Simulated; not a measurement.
Results of a calculation; reference values are marked as such.
Species: Rn IV. Configuration: [Hg] 6p3.

Code: a radial shooting solver on a logarithmic mesh with Libxc functionals. Model: Dirac Kohn-Sham, LDA (Slater exchange, Perdew-Wang correlation), spin-unpolarised, spherical densities, point nucleus; open shells fill j = l - 1/2 first.

Energy parts (eV):
total: -642375.65
kinetic: 762360.91
electron-nucleus: -1635730.12
Hartree: 242176.90
exchange-correlation: -11183.33

Orbitals (lengths in bohr, moments of r in powers of bohr; r(max) is where P^2 peaks):
orbital  occ.  eigenvalue (eV)      <r>    r(max)      <r^2>
1s1/2       2        -98411.38  0.01504  0.009120  0.0003152
2s1/2       2        -17929.09  0.06252   0.05366   0.004697
2p1/2       2        -17251.97  0.05104   0.03890   0.003279
2p3/2       4        -14503.11  0.06047   0.04709   0.004454
3s1/2       2        -4419.076   0.1626    0.1511    0.03040
3p1/2       2        -4112.109   0.1533    0.1404    0.02749
3p3/2       4        -3490.471   0.1704    0.1569    0.03374
3d3/2       4        -2992.051   0.1475    0.1212    0.02555
3d5/2       6        -2861.859   0.1527    0.1257    0.02722
4s1/2       2        -1075.848   0.3566    0.3380     0.1437
4p1/2       2        -940.7477   0.3564    0.3347     0.1447
4p3/2       4        -784.2212   0.3919    0.3676     0.1745
4d3/2       4        -565.5957   0.3926    0.3570     0.1779
4d5/2       6        -536.4413   0.4036    0.3668     0.1878
4f5/2       6        -250.7264   0.4044    0.3182     0.1937
4f7/2       8        -243.6792   0.4102    0.3226     0.1992
5s1/2       2        -231.5659   0.7686    0.7199     0.6613
5p1/2       2        -182.4726   0.8102    0.7479     0.7386
5p3/2       4        -149.4454   0.8948    0.8223     0.9006
5d3/2       4         -79.1284    1.053    0.9200      1.267
5d5/2       6         -74.6423    1.087    0.9472      1.350
6s1/2       2         -50.6049    1.780     1.618      3.534
6p1/2       2         -37.9737    2.014     1.804      4.543
6p3/2       1         -33.1313    2.228     2.004      5.549

The highest occupied level is 6p3/2 at -33.131 eV. The density falls to 0.001 e/bohr^3 at r = 3.72 bohr. For comparison, the ionisation energy in NIST's Atomic Spectra Database is 37 eV (theoretical). In exact Kohn-Sham theory the highest level is minus the ionisation energy, but local and semilocal functionals leave it too shallow, through self-interaction and a potential that decays too fast; potentials with the right tail come closer.

Beside tabulated values, note that spin-unpolarised runs miss the spin-polarisation part of the exchange energy of open shells.

The run behind this took 0.2 s of wall time on one thread (processor not recorded).
